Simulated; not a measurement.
The numbers below are computed, except where a source is named.
Ionisation ladder of rhenium, from Re XXXII to Re XL. Each ion is in the ground configuration listed by NIST, and IE = E(next ion) - E(this ion). Level of theory: Dirac Kohn-Sham, PBEsol, spin-unpolarised, spherical densities, finite nucleus; open shells fill j = l - 1/2 first; Fermi nuclear charge, rms radius 5.3698 fm (a radial shooting solver on a logarithmic mesh with Libxc functionals).

| species | configuration | E (hartree) | IE, Delta-SCF (eV) | -e(HOMO) (eV) | HOMO | <r> HOMO (bohr) | IE, NIST (eV) | kind | error (eV) |
|---|---|---|---|---|---|---|---|---|---|
| Re XXXII | [Kr] 4d8 | -16218.1104 | 1297.6 | 1271.6 | 4d5/2 | 0.435 | 1294 | theory | +3.6 |
| Re XXXIII | [Kr] 4d7 | -16170.4262 | 1349.9 | 1323.6 | 4d5/2 | 0.431 | 1349 | theory | +0.9 |
| Re XXXIV | [Kr] 4d6 | -16120.8175 | 1402.9 | 1376.3 | 4d5/2 | 0.428 | 1402 | theory | +0.9 |
| Re XXXV | [Kr] 4d5 | -16069.2627 | 1456.4 | 1429.6 | 4d5/2 | 0.424 | 1454 | theory | +2.4 |
| Re XXXVI | [Kr] 4d4 | -16015.7404 | 1531.2 | 1503.6 | 4d3/2 | 0.414 | 1530 | theory | +1.2 |
| Re XXXVII | [Kr] 4d3 | -15959.4708 | 1586.6 | 1558.8 | 4d3/2 | 0.411 | 1583 | theory | +3.6 |
| Re XXXVIII | [Kr] 4d2 | -15901.1633 | 1642.6 | 1614.5 | 4d3/2 | 0.408 | 1641 | theory | +1.6 |
| Re XXXIX | [Kr] 4d1 | -15840.7974 | 1699.2 | 1670.8 | 4d3/2 | 0.405 | 1696 | theory | +3.2 |
| Re XL | [Kr] | -15778.3531 | 1915.3 | 1887.5 | 4p3/2 | 0.413 | 1912 | theory | +3.3 |

Reference values: NIST Atomic Spectra Database (exp. = measured, semi-emp. = semi-empirical, theory = theoretical value adopted there). The ionisation energy per charge of the ion left behind rises most, in proportion, at Re XL ([Kr]), from 43.569 to 47.882 eV. Spin polarisation and multiplet splitting are left out, so open shells lie too high by an amount that depends on their filling.

Beside tabulated values, note that spin-unpolarised runs miss the spin-polarisation part of the exchange energy of open shells.

Cost: 10 timed runs behind this took 0.11 to 5.2 s of wall time each (median 0.14 s), on one thread (processor not recorded).
